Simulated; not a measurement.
Consider the formal exchange of groups at a B–C bond: `B/C=C(/C)F` + `C1=NC1` → `BC1C=N1` + `C=C(C)F`.

Calculated with an electronic-structure code (gas phase, PBE0-D4/def2-TZVP geometries, no zero-point term in ΔE). CBS: MP2 limit from def2 TZ/QZ plus the TZ coupled-cluster correction, frozen cores. Functionals use def2-TZVPP. B3LYP here is the variant with VWN-RPA as its local correlation; programs differ in this.

| species | B3LYP energy (Eh) |
| --- | --- |
| `B/C=C(/C)F` | -242.69870 |
| `C1=NC1` | -132.73420 |
| `BC1C=N1` | -158.18136 |
| `C=C(C)F` | -217.24649 |

Task: Work out ΔE.

Result: ΔE = (-158.18136) + (-217.24649) − (-242.69870) − (-132.73420) = 0.00505 Eh = +13.3 kJ/mol. CCSD(T)/CBS gives +11.1 kJ/mol.

Largest T1 diagnostic among the species: 0.013.

In def2-TZVPP, CCSD(T) changes the Hartree–Fock value by −6.6 kJ/mol (the triples alone add −1.0 kJ/mol) and MP2 changes it by −6.1 kJ/mol. Leaving LDA and LC-ωPBE aside and taking each functional with its dispersion term where it has one, the values, not all of them listed here, spread over 6.3 kJ/mol, from BLYP-D4 to r2SCAN0-D4. From BLYP to BHLYP (50 % exact exchange), in def2-TZVPP and without D4, ΔE moves by +5.7 kJ/mol.

Wall-clock times of runs on species here (6 to 11 atoms): BLYP-D4/def2-TZVPP single point (4 runs), 0.9 to 2.9 s each; PBE0-D4/def2-TZVP vibrational analysis (4 runs), 30 s to 3.1 min each. They ran on 2 to 4 threads of Arm Neoverse N1 or Arm Neoverse V1. The hosts were shared, so the times are rough. The program was a development build.
